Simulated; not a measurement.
Values are calculated unless marked as measured or tabulated.
Polarisability of neutral seaborgium, [Rn] 5f14 6d4 7s2, at imaginary frequency. Level of theory: scalar-relativistic Kohn-Sham, PBE, spin-unpolarised, spherical densities, finite nucleus; Fermi nuclear charge, rms radius 5.97 fm (estimated from 0.836 A^(1/3) + 0.57 fm) (a radial shooting solver on a logarithmic mesh with Libxc functionals). Response by self-consistent Sternheimer equations with the Hartree and adiabatic LDA kernel, the relativistic mass of each level held fixed and spin-orbit coupling left out.

| w (hartree) | alpha1(iw) (bohr^3) |
|---|---|
| 0.00266 | 67.01 |
| 0.0143 | 66.57 |
| 0.0360 | 64.34 |
| 0.0697 | 58.83 |
| 0.118 | 50.25 |
| 0.186 | 40.09 |
| 0.280 | 29.83 |
| 0.413 | 20.82 |
| 0.605 | 13.79 |
| 0.892 | 8.737 |
| 1.35 | 5.278 |
| 2.12 | 2.974 |
| 3.59 | 1.485 |
| 6.94 | 0.5798 |
| 17.5 | 0.1308 |

Static values: alpha1 = 67.02 bohr^3 (9.932 angstrom^3; uncoupled 141.5). C6 = 858.8, triple-dipole C9 = 38350 atomic units. One-pole (London) frequency 4 C6 / (3 alpha1^2) = 0.255 hartree, against 0.135 for minus the highest occupied eigenvalue. Recommended static value: 40 bohr^3 (Schwerdtfeger and Nagle, 2023 table).

Beside tabulated values, note that spin-unpolarised runs miss the spin-polarisation part of the exchange energy of open shells.

Time and hardware: the run behind this needed 2.1 s of wall time on one thread (processor not recorded).
